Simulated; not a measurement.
Dynamic dipole polarisability and lines of the promethium ion Pm14+, [Kr] 4d10 5s1. All-electron calculation, scalar-relativistic Kohn-Sham, LB94 model potential, spin-polarised, spherical densities, finite nucleus; open shells are filled with parallel spins first (spin-orbit coupling, left out, can overturn this in heavy ions); Fermi nuclear charge, rms radius of each element as measured or else 0.836 A^(1/3) + 0.57 fm. Program: a radial shooting solver on a logarithmic mesh with Libxc functionals. Time-dependent linear response with the Hartree and adiabatic LDA kernel, continuum included through the Sternheimer equations, no spin-orbit coupling, so fine structure and intercombination lines are absent. Lines are the poles of the dipole polarisability below minus the highest occupied eigenvalue, found on a grid refined at the orbital gaps; the lowest seven at most are given, and weak or close lines can be missed. The first line takes the name of the lowest orbital gap if no other gap lies below it; otherwise a line is named after a gap within 0.6 % of it, if that gap stands alone.

photon energy (eV)  alpha (bohr^3)
0                           0.8673
13.667                       1.005
41.001                     -0.4485
68.335                      0.2152
95.669                      0.3915
123.00                      0.7580
150.34                       2.144
177.67                      -1.052
205.00                     -0.3509
232.34                     -0.1443
259.67                      -2.094

Lines (eV, oscillator strength): 31.117 (39.84 nm, 5s-5p), f = 0.740; 125.19 (9.904 nm, unassigned), f = 0.00555; 128.59 (9.641 nm, unassigned), f = 0.247; 160.07 (7.746 nm, unassigned), f = 8.09; 245.05 (5.060 nm, unassigned), f = 0.183; 259.52 (4.777 nm, unassigned), f = 0.198. Higher lines, where found, are left out when the end of the mesh affects them. Those listed give 94 % of the static polarisability (sum of f/w^2). Orbital energy gaps for comparison: 5s-5p 29.764 eV; 4d-4f down 128.51 eV; 4d-4f 128.75 eV; 5s-6p 129.36 eV; 4d-5p down 157.90 eV.

Cost: the run behind this took 7.3 s on one thread (processor not recorded).
